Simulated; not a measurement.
Q: These are the eigenvalues of the occupied orbitals of an atom or ion with whole-number occupations (eV). All-electron calculation, scalar-relativistic Kohn-Sham, PBEsol, spin-polarised, spherical densities, finite nucleus; Fermi nuclear charge, rms radius of each element as measured or else 0.836 A^(1/3) + 0.57 fm. Program: a radial shooting solver on a logarithmic mesh with Libxc functionals.

1s up: -165732.3
1s down: -165732.3
2s up: -32918.18
2s down: -32918.16
2p up: -25682.56
2p down: -25682.53
3s up: -8739.113
3s down: -8738.895
3p up: -6790.738
3p down: -6790.501
3d up: -5463.227
3d down: -5463.032
4s up: -2470.437
4s down: -2470.281
4p up: -1838.119
4p down: -1837.982
4d up: -1332.342
4d down: -1332.188
4f up: -841.2071
4f down: -840.9854
5s up: -661.6567
5s down: -661.0517
5p up: -454.4967
5p down: -453.7682
5d up: -275.3271
5d down: -274.5352
6s up: -169.2234
6s down: -168.5577
6p up: -115.4652
6p down: -114.9064
5f up: -110.3045
5f down: -109.5206
7p up: -49.9115

Which element is it, and in what charge state? The configuration may be excited. Open shells, if any, are filled with parallel spins first.

A: Z = 106, seaborgium, charge +6: Sg6+ in [Rn] 5f13 7p1. The list shows which subshells hold electrons but not how many an open one holds; the 1s level, -6090.5 hartree, gives Z - s = 110.4 by -(Z - s)^2/2, which with screening and relativity narrows Z to a few neighbours, and the depths of the outer levels then fix element, charge and occupations together.

Cost: the run behind this took 0.48 s of wall time on one thread (processor not recorded).
